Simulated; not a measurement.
Reaction (ligand exchange at the Si–N bond): `FCN[SiH2]F` + `O[SiH2]O` → `O[SiH2]O[SiH2]F` + `NCF`

Computed with an electronic-structure code on PBE0-D4/def2-TZVP structures; ΔE is electronic, products minus reactants. CCSD(T)/CBS adds triple-zeta CCSD(T) − MP2 to the extrapolated MP2 energy (def2 sets, frozen cores). Functionals use def2-TZVPP. One conformer a species, not always the lowest.

`FCN[SiH2]F`:

Z-matrix (Å, degrees):
```
C
N 1 1.410
F 1 1.393 2 112.4
H 1 1.093 2 109.9 3 -118.8
H 1 1.093 2 111.3 3 119.0
Si 2 1.710 1 124.8 3 86.1
H 2 1.009 1 113.9 3 -76.5
F 6 1.598 2 114.5 1 -81.6
H 6 1.479 2 107.1 1 36.6
H 6 1.478 2 107.8 1 160.4
```

`O[SiH2]O`:

```xyz
7

O    -0.207    0.646   -1.282
Si   -0.048    0.294    0.314
O     0.310   -1.282    0.604
H     0.573    0.578   -1.834
H     1.083    1.032    0.922
H    -1.359    0.668    0.893
H    -0.353   -1.937    0.383
```

`O[SiH2]O[SiH2]F`:

Z-matrix (Å, degrees):
```
Si
O 1 1.636
O 1 1.635 2 111.3
H 1 1.482 2 106.5 3 -121.1
H 1 1.478 2 109.7 3 116.4
Si 2 1.618 1 148.5 3 -105.6
H 3 0.958 1 118.5 2 -72.4
F 6 1.593 2 109.0 1 -99.2
H 6 1.477 2 109.1 1 143.7
H 6 1.480 2 110.7 1 18.6
```

`NCF`:

Cartesian coordinates in Å:
```
N 0.149 -0.855 -0.213
C 0.120 0.458 0.278
F -0.914 1.242 -0.264
H -0.686 -1.376 0.014
H 0.317 -0.898 -1.208
H -0.037 0.455 1.358
H 1.051 0.974 0.033
```

```tsv
level	ΔE (kJ/mol)
PBE	-56.8
HF/def2-QZVPP	-81.4
```

What does CCSD(T)/CBS give? (Best estimate.)

The calculation gave: -64.8 kJ/mol. The listed levels differ from it by 8.0, -16.6 kJ/mol.

Largest T1 diagnostic among the species: 0.012.

In def2-TZVPP, CCSD(T) changes the Hartree–Fock value by +15.4 kJ/mol (the triples alone add +2.2 kJ/mol) and MP2 changes it by +16.3 kJ/mol. From PBE to PBE0 (25 % exact exchange), in def2-TZVPP and without D4, ΔE moves by −3.9 kJ/mol.

CCSD(T)/CBS has its own doubt, a few kJ/mol and more with outer-core shells, so smaller differences from it don't rank the levels.

Wall-clock times of runs on species here (7 to 10 atoms): PBE0-D4/def2-TZVPP single point (4 runs), 0.9 to 3 s each; MP2/def2-QZVPP single point (4 runs), 4.9 to 19 s each; PBE0-D4/def2-TZVP relaxation (4 runs), 6 to 52 s each; PBE0-D4/def2-TZVP vibrational analysis (3 runs), 27 s to 2 min each; CCSD(T)/def2-TZVPP single point (4 runs), 11 s to 2.5 min each. They ran on 2 to 4 threads of various AMD EPYC and Arm Neoverse processors. The hosts were shared, so the times are rough. The program was a development build.
